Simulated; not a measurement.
Species: Po VIII. Configuration: [Xe] 4f13 5d10 (not the ground configuration).

Method: scalar-relativistic Kohn-Sham, BLYP, spin-polarised, spherical densities, finite nucleus; open shells are filled with parallel spins first (spin-orbit coupling, left out, can overturn this in heavy ions); Fermi nuclear charge, rms radius 5.5628 fm; computed with a radial shooting solver on a logarithmic mesh with Libxc functionals.

Energy parts (Ry):
total: -44337.9220
kinetic: 50438.1538
electron-nucleus: -110337.6486
Hartree: 16361.3080
exchange-correlation: -799.7352

Orbitals (lengths in bohr, moments of r in powers of bohr; <r^-3> diverges for s and p1/2):
orbital  occ.  eigenvalue (Ry)      <r>  <1/r>  <r^-3>       <r^4>
1s down     1        -6859.496  0.01554  105.2       -   3.136e-07
1s up       1        -6859.496  0.01554  105.2       -   3.136e-07
2s up       1        -1244.794  0.06539  24.73       -  0.00004479
2s down     1        -1244.791  0.06539  24.73       -  0.00004479
2p up       3        -1063.492  0.05968  21.54   32570  0.00003776
2p down     3        -1063.490  0.05967  21.54   32570  0.00003776
3s up       1        -308.4082   0.1688  9.160       -    0.001599
3s down     1        -308.3405   0.1687  9.161       -    0.001598
3p up       3        -256.7668   0.1711  8.241    7625    0.001804
3p down     3        -256.6970   0.1711  8.242    7628    0.001803
3d up       5        -205.5558   0.1551  7.718   911.0    0.001385
3d down     5        -205.5020   0.1551  7.719   911.4    0.001384
4s up       1        -77.77023   0.3692  3.971       -     0.03392
4s down     1        -77.66153   0.3692  3.970       -     0.03394
4p up       3        -60.77936   0.3939  3.561    1920     0.04552
4p down     3        -60.67629   0.3940  3.560    1918     0.04557
4d up       5        -41.59815   0.4117  3.213   205.2     0.05941
4d down     5        -41.49816   0.4119  3.212   205.0     0.05954
4f up       7        -20.59157   0.4220  2.849   43.28     0.08320
4f down     6        -20.48674   0.4225  2.847   43.21     0.08379
5s up       1        -19.64185   0.7965  1.725       -      0.7126
5s down     1        -19.60982   0.7972  1.723       -      0.7153
5p up       3        -14.66147   0.8978  1.495   399.5       1.184
5p down     3        -14.63916   0.8987  1.493   398.2       1.188
5d up       5         -9.00484    1.091  1.199   32.22       2.785
5d down     5         -8.99204    1.092  1.197   32.09       2.799

The highest occupied level is 5d down at -122.34 eV. The spin density at the nucleus is 0.35 e/bohr^3 (1s 0.00, 2s -1.55, 3s -14.77, 4s 7.48, 5s 9.19). Summed over all electrons, <r^2> = 27.04 bohr^2, which gives a Langevin (diamagnetic) susceptibility term of -21.4 x 10^-6 cm^3/mol. The electron density at the nucleus is 3.489e+06 e/bohr^3 (large components only).

Cost: the calculation behind this took 0.35 s of wall time on one thread (processor not recorded).
